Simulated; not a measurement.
Question: Sg1.9+, configuration [Rn] 5f14 6d(up 2.1, down 0) 7s2 (fractional occupations, a model configuration). All-electron calculation, scalar-relativistic Kohn-Sham, BLYP, spin-polarised, spherical densities, finite nucleus; Fermi nuclear charge, rms radius 5.97 fm (estimated from 0.836 A^(1/3) + 0.57 fm). Program: a radial shooting solver on a logarithmic mesh with Libxc functionals. Some entries of the table are withheld. Estimate them.

orbital  occ.  eigenvalue (eV)  <1/r> (bohr^-1)
1s down     1        -165731.5            163.2
1s up       1        -165731.5            163.2
2s up       1        -32866.34            38.56
2s down     1        -32866.28            38.56
2p up       3        -25624.04            29.09
2p down     3        -25623.99            29.09
3s up       1        -8677.521            13.93
3s down     1        -8677.506            13.93
3p up       3        -6727.352            11.35
3p down     3        -6727.336            11.35
3d up       5        -5399.111            10.31
3d down     5        -5399.079            10.31
4s up       1        -2406.909            6.108
4s down     1        -2406.868            6.108
4p up       3        -1774.140            5.115
4p down     3        -1774.103            5.115
4d up       5        -1268.029            4.596
4d down     5        -1267.986            4.596
4f up       7        -776.5701            4.250
4f down     7        -776.5293            4.250
5s up       1        -597.6490            2.866
5s down     1        -597.5492            2.866
5p up       3        -390.7426            2.390
5p down     3        -390.6568            2.390
5d up       5        -211.9545            2.023
5d down     5        -211.8696            2.023
6s up       1        -109.5031            1.244
6s down     1        -109.0157            1.248
6p up       3              (1)           0.9545
6p down     3              (2)           0.9598
5f up       7         -48.4784              (3)
5f down     7         -48.2301              (4)
7s up       1         -22.0588           0.4804
7s down     1         -21.1223           0.4717
6d up     2.1              (5)           0.6251
6d down     0              (6)           0.6214

Answer: 
(1) 6p up eigenvalue (eV): -59.1506
(2) 6p down eigenvalue (eV): -58.2298
(3) 5f up <1/r> (bohr^-1): 1.521
(4) 5f down <1/r> (bohr^-1): 1.526
(5) 6d up eigenvalue (eV): -20.7733
(6) 6d down eigenvalue (eV): -19.5981

Time and hardware: the run behind this took 0.38 s (wall time) on one thread (processor not recorded).
